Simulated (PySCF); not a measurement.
Ligands exchanged one at a time, In F-N(CH3)2. Gas-phase values, no solvent. One relaxed conformer stands for each flexible species; it need not be the lowest. Strings in code marks are SMILES.

Level of theory: TPSSh-D3(BJ)/def2-TZVP // CAM-B3LYP-D3(BJ)/def2-SVP (PySCF 2.14.0). Excitations are Tamm–Dancoff values on a coarser integration grid. The basis has no diffuse functions, so Rydberg states are missing or too high.

| species | brightest of the four lowest singlets (TDA) (eV) | HOMO–LUMO gap (eV) | S1 oscillator strength | S1 excitation (TDA) (eV) | HOMO (eV) |
|---|---|---|---|---|---|
| 0 of 3 F replaced by N(CH3)2 (`[F][In]([F])[F]`) | – | 6.17 | … | 5.68 | -10.05 |
| 1 of 3 F replaced by N(CH3)2 | 6.06 | 3.45 | 0.012 | 2.99 | … |
| 2 of 3 F replaced by N(CH3)2 | 4.57 | 3.66 | 0.000 | … | -5.29 |
| 3 of 3 F replaced by N(CH3)2 | … | 3.93 | 0.002 | 3.44 | -4.93 |

Task: What belongs in the gaps?

Result: 
- 0 of 3 F replaced by N(CH3)2 (`[F][In]([F])[F]`), S1 oscillator strength: 0.000
- 1 of 3 F replaced by N(CH3)2, HOMO (eV): -6.08
- 2 of 3 F replaced by N(CH3)2, S1 excitation (TDA) (eV): 3.16
- 3 of 3 F replaced by N(CH3)2, brightest of the four lowest singlets (TDA) (eV): 4.35
